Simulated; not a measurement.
## Redistribution: C2H7FSi + SiH2(CH3)(NH2) → C2H9NSi + SiH2(CH3)F

Species: C2H7FSi `CC[SiH2]F`, singlet; SiH2(CH3)(NH2), singlet; C2H9NSi `CC[SiH2]N`, singlet; SiH2(CH3)F, singlet. The partners trade F for NH2; both sit on Si, so the bond types are kept.

Shapes, held fixed at every level: PBE0-D4/def2-TZVP. Flexible molecules stand in one conformer, not always the lowest. Programs: an electronic-structure code. The zero-point and thermal change to 298 K, harmonic and unscaled (PBE0-D4/def2-TZVP), is +0.1 kJ/mol.

(1) Estimate ΔH(298 K) of this reaction.

## Answers

(1) The highest level, CCSD(T)/CBS estimate, gives ΔH(298 K) = -0.9 kJ/mol; the levels span -1.3 to -0.7. That is about zero within the method's error. The column of differences is taken from that level and isn't an error. No measured value is set beside it here. The CBS estimate extrapolates MP2 from def2-TZVPP and def2-QZVPP and adds CCSD(T) − MP2 in the triple-zeta set, cores frozen.

```json
{"level": "PBE-D4/def2-TZVPP", "kind": "GGA", "ΔH(298 K) (kJ/mol)": "-0.7", "less CCSD(T)/CBS estimate": "+0.2"}
{"level": "r2SCAN-D4/def2-TZVPP", "kind": "meta-GGA", "ΔH(298 K) (kJ/mol)": "-1.0", "less CCSD(T)/CBS estimate": "-0.1"}
{"level": "wB97M-V/def2-TZVPP", "kind": "range-separated hybrid", "ΔH(298 K) (kJ/mol)": "-0.8", "less CCSD(T)/CBS estimate": "+0.1"}
{"level": "MP2/def2-TZVPP", "kind": "perturbation theory", "ΔH(298 K) (kJ/mol)": "-1.3", "less CCSD(T)/CBS estimate": "-0.4"}
{"level": "CCSD/def2-SVP", "kind": "coupled cluster or CI", "ΔH(298 K) (kJ/mol)": "-1.0", "less CCSD(T)/CBS estimate": "-0.1"}
{"level": "CCSD(T)/def2-TZVPP", "kind": "coupled cluster or CI", "ΔH(298 K) (kJ/mol)": "-1.2", "less CCSD(T)/CBS estimate": "-0.3"}
{"level": "CCSD/def2-TZVPP", "kind": "coupled cluster or CI", "ΔH(298 K) (kJ/mol)": "-1.2", "less CCSD(T)/CBS estimate": "-0.3"}
{"level": "CCSD(T)/CBS estimate", "kind": "coupled cluster or CI", "ΔH(298 K) (kJ/mol)": "-0.9", "less CCSD(T)/CBS estimate": "0.0"}
```

Time and hardware: 24 of the runs behind this (inputs of 8 to 13 atoms) took 1.8 s to 2.2 min of wall time each (median 4.6 s), on 2 to 4 threads of AMD EPYC 7R13 or Arm Neoverse V1 (where recorded), plus one NVIDIA H100 GPU for 3 of the runs. For example: PBE-D4/def2-TZVPP single point (4 runs), 1.8 to 2.8 s each on 2 to 4 threads; PBE0-D4/def2-TZVP vibrational analysis (4 runs), 59 s to 2.2 min each on 2 to 4 threads, plus one NVIDIA H100 GPU for one of the runs. This isn't a like-for-like benchmark. Some hosts and some GPUs were shared, and the program was a development build.
